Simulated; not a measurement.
Reactions of `C[N](C)[Sn]([OH])([N](C)C)[N](C)C`.

Isolated molecules relaxed with PBE0-D4/def2-TZVP; ΔE leaves out vibrations. CCSD(T)/CBS is the MP2 limit (def2-TZVPP, def2-QZVPP) plus CCSD(T) − MP2 in def2-TZVPP, frozen cores. This one scheme is used for every species, atoms too. For atomizations the MP2-based limit and the directly extrapolated one differ by several kJ/mol either way, and by 10 to 25 for some Ge, Se and Sn compounds, so smaller differences from it don't rank the levels. No spin–orbit coupling; open shells (•) take unrestricted orbitals. Spin–orbit coupling would lower the free atoms: a little for C, O; strongly for Sn. def2 core potentials past Kr. For Sn outer-core shells are correlated without core-valence functions, so the limit isn't a true one: a few kJ/mol of doubt a bond, and 10 to 20 or more in all where bonds break to atoms. Each species was taken in one conformer, which may not be the lowest.

Problem. Order these by ΔE at CCSD(T)/CBS, lowest first. (An estimate is asked.)
A. `C[N](C)[Sn]([OH])([N](C)C)[N](C)C` + HCl → `C[N](C)[Sn]([Cl])([N](C)C)[N](C)C` + H₂O
B. `C[N](C)[Sn]([OH])([N](C)C)[N](C)C` → 6 C• + 19 H• + 3 N• + O• + Sn•
C. `C[N](C)[Sn]([OH])([N](C)C)[N](C)C` + `CB1C=C1` → `C[N](C)[SnH]([N](C)C)[N](C)C` + `OCB1C=C1`
D. `C[N](C)[Sn]([OH])([N](C)C)[N](C)C` + H₂ → `C[N](C)[SnH]([N](C)C)[N](C)C` + H₂O
E. `C[N](C)[Sn]([OH])([N](C)C)[N](C)C` + H–F → `C[N](C)[Sn]([F])([N](C)C)[N](C)C` + H₂O

Solution. A (-79.7 kJ/mol), E (-39.6 kJ/mol), D (+11.6 kJ/mol), C (+141.4 kJ/mol), B (+11132.8 kJ/mol).

Largest T1 diagnostic: 0.012, for `C[N](C)[Sn]([F])([N](C)C)[N](C)C`.

Wall times of runs on species here (2 to 30 atoms): CCSD(T)/def2-QZVPP single point (4 runs), 0.15 to 1.4 s each on 2 threads; CCSD(T)/def2-TZVPP single point (10 runs), 0.1 s to 3.6 min each on 2 to 11 threads, plus one NVIDIA H100 GPU for 4 of the runs. They ran on various AMD EPYC and Intel Xeon processors (where recorded). Some hosts were shared, and the program was a development build.
